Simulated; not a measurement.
The numbers below are computed, except where a source is named.
Coulomb parameter of the 5f shell of the curium ion Cm+ in the model configuration [Rn] 5f5.5 7s2 7p1.5, as a second difference U = [E(n + 0.5) + E(n - 0.5) - 2 E(n)] / (0.5)^2 with all orbitals relaxed. "Bare": the charge of the atom changes with n. "Screened": the 7p shell takes up the change at fixed total charge, which measures U(5f,5f) + U(7p,7p) - 2 U(5f,7p). Level of theory: scalar-relativistic Kohn-Sham, LDA (Slater exchange, Perdew-Wang correlation), spin-unpolarised, spherical densities, point nucleus (a radial shooting solver on a logarithmic mesh with Libxc functionals).

| case | configuration | E - E(n) (eV) |
|---|---|---|
| start | [Rn] 5f5.5 7s2 7p1.5 | 0.000 |
| bare +0.5 | [Rn] 5f6 7s2 7p1.5 | -11.181 |
| bare -0.5 | [Rn] 5f5 7s2 7p1.5 | 14.599 |
| screened +0.5 | [Rn] 5f6 7s2 7p1 | -8.082 |
| screened -0.5 | [Rn] 5f5 7s2 7p2 | 9.658 |

U(bare) = 13.671 eV, U(screened by 7p) = 6.304 eV, against the Slater integral F0(5f,5f) = 21.663 eV with frozen orbitals.

Time and hardware: 5 timed runs behind this took 0.15 to 0.16 s of wall time each (median 0.15 s), on one thread (processor not recorded).
